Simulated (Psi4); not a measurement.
O3W, singlet, at a GFN2-xTB geometry (such geometries of metal compounds can be far from the true shape) (core potentials on W).

Psi4 was given this input:
```
memory 2 GB

molecule mol {
0 1
W     0.000000   -0.000000    0.000000
O     1.553260   -0.324377   -0.692671
O    -0.502382   -0.837652    1.429539
O    -1.050878    1.162029   -0.736868
}

set {
  basis def2-svp
  reference rks
}

energy('tpssh')
print_variables()
```

### Question
What nuclear repulsion energy does TPSSH/def2-SVP run with Psi4 give?

### Answer
136.5762 Eh

### Question
Estimate the dipole moment that TPSSH/def2-SVP returns for this input.

### Answer
0.00 D

### Question
What is the computed total energy (TPSSH/def2-SVP)?

### Answer
-292.6133 Eh
